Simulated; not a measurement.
Q: The mean radii <r> (bohr) of the occupied orbitals of an atom or ion are listed with their occupations. Method: scalar-relativistic Kohn-Sham, exchange-only r2SCAN, spin-unpolarised, spherical densities, finite nucleus; meta-GGA in the generalised Kohn-Sham scheme; Fermi nuclear charge, rms radius of each element as measured or else 0.836 A^(1/3) + 0.57 fm; computed with a radial shooting solver on a logarithmic mesh with Libxc functionals.

orbital  occ.      <r>
1s          2  0.01410
2s          2  0.05922
2p          6  0.05487
3s          2   0.1526
3p          6   0.1564
3d         10   0.1423
4s          2   0.3316
4p          6   0.3560
4d         10   0.3705
4f         14   0.3704
5s          2   0.6998
5p          6   0.7854
5d         10   0.9274
6s          2    1.541
6p          5    1.865
7s          2    4.073
6d          3    3.031

Name the element and its charge.

A: Z = 90, thorium, charge 0: Th in [Hg] 6p5 6d3 7s2. The 1s radius gives Z: for a bare nucleus <r> = (2 gamma + 1)/(2Z) with gamma = sqrt(1 - (Z/c)^2), 0.01393 bohr for Z = 90, and screening makes it slightly larger (0.01410 here). The occupations add up to 90, and the charge is Z minus that.

The calculation behind this needed 0.14 s of wall time on one thread (processor not recorded).
